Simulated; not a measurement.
Reactions of C3H9ClO3Zr, SMILES `CC[O][Zr]([OH])([Cl])[O]C`.

Calculated with an electronic-structure code (gas phase, PBE0-D4/def2-TZVP geometries, no zero-point term in ΔE). CBS: MP2 limit from def2 TZ/QZ plus the TZ coupled-cluster correction, frozen cores. This one scheme is used for every species. Functionals use def2-TZVPP. def2 core potentials past Kr. For Zr outer-core shells are correlated without core-valence functions, which leaves a few kJ/mol of doubt a bond. Each species was taken in one conformer, which may not be the lowest. Close contacts that the SMILES don't draw, and that count in the energies: H···Zr 2.60 Å in `CC[N](CC)[Zr]([OH])([Cl])[O]C`; H···Zr 2.73 Å in `C[O][Zr]([OH])([Cl])[S]C`.

```json
{"reaction": "`CC[O][Zr]([OH])([Cl])[O]C` + diethylamine → `CC[N](CC)[Zr]([OH])([Cl])[O]C` + ethanol", "CCSD(T)/CBS(def2) (kJ/mol)": "64"}
{"reaction": "`CC[O][Zr]([OH])([Cl])[O]C` + CH₃SH → `C[O][Zr]([OH])([Cl])[S]C` + ethanol", "CCSD(T)/CBS(def2) (kJ/mol)": "47"}
{"reaction": "`CC[O][Zr]([OH])([Cl])[O]C` + CH₄ → `C[O][Zr]([CH3])([OH])[Cl]` + ethanol", "CCSD(T)/CBS(def2) (kJ/mol)": "188"}
{"reaction": "`CC[O][Zr]([OH])([Cl])[O]C` + H–F → `CC[O][Zr]([OH])([F])[Cl]` + CH₃OH", "CCSD(T)/CBS(def2) (kJ/mol)": "?"}
{"reaction": "`CC[O][Zr]([OH])([Cl])[O]C` + benzene → `C[O][Zr]([OH])([Cl])[c]1ccccc1` + ethanol", "CCSD(T)/CBS(def2) (kJ/mol)": "176"}
```

Fill in the missing values. (Estimate.)

Computed: `CC[O][Zr]([OH])([Cl])[O]C` + H–F → `CC[O][Zr]([OH])([F])[Cl]` + CH₃OH: -33.6 kJ/mol.

Largest T1 diagnostic: 0.016, for `C[O][Zr]([OH])([Cl])[S]C`.

Wall times of runs on species here (2 to 24 atoms): PBE0-D4/def2-TZVPP single point (13 runs), 0.15 to 8.5 s each on 2 to 4 threads, plus one NVIDIA H100 GPU for 6 of the runs; PBE0-D4/def2-TZVP vibrational analysis (8 runs), 1.2 s to 4 min each on 2 to 4 threads, plus one NVIDIA H100 GPU for 2 of the runs. They ran on various AMD EPYC, Arm Neoverse and Intel Xeon processors (where recorded). Some hosts and some GPUs were shared, so the times are rough. The program was a development build.
